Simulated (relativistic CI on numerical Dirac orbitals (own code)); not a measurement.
Calculated at this level of theory: Dirac-Coulomb-Breit CI, orbitals from a KLI potential per configuration, a model potential for QED, unscaled Slater integrals (own radial code, finite nucleus).

Configuration list (outside the closed core [Ar] 3d10 4s2): 4p⁶4d¹⁰4f¹⁴, 4p⁶4d¹⁰4f¹³5s, 4p⁶4d¹⁰4f¹²5s², 4p⁶4d¹⁰4f¹³5p, 4p⁶4d¹⁰4f¹²5s5p, 4p⁶4d¹⁰4f¹³5d, 4p⁶4d¹⁰4f¹²5p², 4p⁶4d¹⁰4f¹²5s5d, 4p⁶4d⁹4f¹⁴5s, 4p⁶4d⁹4f¹³5s², 4p⁶4d¹⁰4f¹²5p5d, 4p⁶4d¹⁰4f¹³5f, 4p⁶4d⁹4f¹³5s5p, 4p⁶4d⁹4f¹⁴5p, 4p⁶4d¹⁰4f¹³6s, 4p⁶4d¹⁰4f¹²5d², 4p⁶4d¹⁰4f¹³5g, 4p⁶4d⁹4f¹³5p², 4p⁶4d⁹4f¹³5s5d, 4p⁶4d¹⁰4f¹³6p, 4p⁶4d⁸4f¹⁴5s², 4p⁶4d⁹4f¹⁴5d, 4p⁵4d¹⁰4f¹³5s², 4p⁶4d¹⁰4f¹³6d, 4p⁶4d⁹4f¹³5p5d, 4p⁵4d¹⁰4f¹⁴5s, 4p⁶4d⁸4f¹⁴5s5p, 4p⁶4d¹⁰4f¹³6f, 4p⁵4d¹⁰4f¹³5s5p, 4p⁶4d⁹4f¹⁴5f, 4p⁶4d¹⁰4f¹³7s, 4p⁶4d⁹4f¹³5d², 4p⁶4d¹⁰4f¹³7p, 4p⁶4d⁸4f¹⁴5p², 4p⁶4d⁸4f¹⁴5s5d, 4p⁵4d¹⁰4f¹³5p². Levels of other configurations are missing.

At this charge energies of transitions that change n are usually good to better than 1 %, and those within a shell (Δn = 0) to a few per cent.

Outline of the computed level scheme of Md XLII. Lowest level of each configuration: 4p⁶4d¹⁰4f¹⁴ ¹S0 at 0.000 eV; 4p⁶4d¹⁰4f¹³5s ³F°4 at 272.945 eV; 4p⁶4d¹⁰4f¹³5p ³D3 at 361.529 eV; 4p⁶4d¹⁰4f¹²5s² ³H6 at 556.407 eV; 4p⁶4d¹⁰4f¹²5s5p ⁵G°6 at 634.907 eV; 4p⁶4d¹⁰4f¹³5d ³P°2 at 636.262 eV.

Some strong electric-dipole decays among the lowest 45 levels: 4p⁶4d¹⁰4f¹³5d ³H°5 → 4p⁶4d¹⁰4f¹³5p ³G4 (2.0e+12 s⁻¹); 4p⁶4d¹⁰4f¹³5d ³P°2 → 4p⁶4d¹⁰4f¹³5p ³D3 (1.8e+12 s⁻¹); 4p⁶4d¹⁰4f¹³5d ³F°3 → 4p⁶4d¹⁰4f¹³5p ³D3 (1.5e+12 s⁻¹); 4p⁶4d¹⁰4f¹³5d ³G°4 → 4p⁶4d¹⁰4f¹³5p ³G4 (1.2e+12 s⁻¹); 4p⁶4d¹⁰4f¹³5p ³G5 → 4p⁶4d¹⁰4f¹³5s ³F°4 (1.1e+12 s⁻¹); 4p⁶4d¹⁰4f¹³5p ³G4 → 4p⁶4d¹⁰4f¹³5s ³F°3 (1.1e+12 s⁻¹); 4p⁶4d¹⁰4f¹³5p ³D1 → 4p⁶4d¹⁰4f¹³5s ³F°2 (1.0e+12 s⁻¹); 4p⁶4d¹⁰4f¹³5p ¹D2 → 4p⁶4d¹⁰4f¹³5s ¹F°3 (1.0e+12 s⁻¹).

LS names give the leading component of a level, which can be under half, so a name can repeat, a term be missing and a line seem to break the LS rules.

Run time: the run behind this needed 6 s on one thread (processor not recorded).
